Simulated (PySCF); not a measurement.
Al2(mu-Br)2(Cl)4 (Al2Br2Cl4), SMILES [Cl][Al]([Cl])[Br].[Cl][Al]([Cl])[Br] (of the two monomers; the molecule is their bridged dimer), neutral, multiplicity 1.

Geometry: PBE0-D3(BJ)/def2-SVP. The isomer is the one that the SMILES or the coordinates give; other isomers of the formula were not compared.

Level of theory: IEF-PCM-ωB97X/def2-SVP (PySCF).

The values are the electrostatic part of the solvation free energy, E(continuum) − E(gas) at the gas-phase geometry, in a cavity of scaled van der Waals radii (PySCF's table); cavitation and dispersion terms are not included. A continuum can't describe solvent molecules that bind to the metal. In vacuum the orbital gap is 12.74 eV. The dipole moment in vacuum is 0.01 D.

Question: Estimate the values in water (ε = 78.36), chlorobenzene (ε = 5.70), ethylethanoate (ε = 5.99). (An estimate is asked for; the answer gives what the named calculation found.)

Answer: 
| solvent | ε | ΔG(elec) (kcal/mol) | dipole (D) | gap (eV) |
|---|---|---|---|---|
| water | 78.36 | -6.7 | 0.02 | 12.95 |
| chlorobenzene | 5.70 | -5.0 | 0.01 | 12.90 |
| ethylethanoate | 5.99 | -5.1 | 0.01 | 12.90 |
